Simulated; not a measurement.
Ideal-gas functions of CH$_{3}$ClO$_{2}$Si, SMILES `O[Si@@H]1O[C@@H]1Cl` at 298.15 K and 1 bar, from a frequency run at PBE0-D4/def2-TZVP.

Molar mass 110.57 g/mol, point group C1 (symmetry number 1), electronic degeneracy 1, moments of inertia 83.766, 223.394, 277.04 u Å². Harmonic wavenumbers (cm⁻¹, unscaled): 115, 232, 337, 380, 403, 571, 685, 721, 804, 817, 886, 949, 1083, 1118, 1262, 2320, 3172, 3882.

Use S(trans) = R[1.5 ln M + 2.5 ln T − 1.1517]; rotational temperatures θ = 24.2544 K / I; S(rot) = R[ln(√π/σ · √(T³/θAθBθC)) + 1.5]; for each mode x = 1.438777 ν̃/T, S = R[x/(eˣ − 1) − ln(1 − e⁻ˣ)] and H = RT x/(eˣ − 1); 1 cm⁻¹ = 0.0119627 kJ/mol; R = 8.31446 J/(mol·K).

By hand: the entropy, in J/(mol·K).

Translation 167.5. Rotation: θ = 0.2895, 0.1086, 0.0875 K, giving 112.8. Vibration, mode by mode: 13.32, 7.80, 5.13, 4.35, 3.98, 2.10, 1.36, 1.18, 0.85, 0.81, 0.62, 0.48, 0.28, 0.24, 0.13, 0.00, 0.00, 0.00, in all 42.6. Electronic 0.0. Sum 322.9 J/(mol·K).

By hand: H − E and G − E in kJ/mol, counted from the electronic energy.

Zero-point energy ½ × 19737 × 0.0119627 = 118.1; thermal vibration 7.7; translation, rotation and pV give 4 RT = 9.9. H − E = 135.7 kJ/mol, and G − E = 135.7 − 298.15 × 322.9/1000 = 39.4 kJ/mol.

Vibration gives 13 % of the entropy, 13.3 J/(mol·K) of it from the mode under 150 cm⁻¹: soft modes count most, and the harmonic formula is weakest for them. The sum counts one conformer and one mirror image; others add a mixing term.

Wall times of runs on this molecule (8 atoms): PBE0-D4/def2-TZVP relaxation, 54 s; PBE0-D4/def2-TZVP vibrational analysis, 3.1 min. They ran on 2 threads of Arm Neoverse V1. The hosts were shared, so the times are rough. The program was a development build.
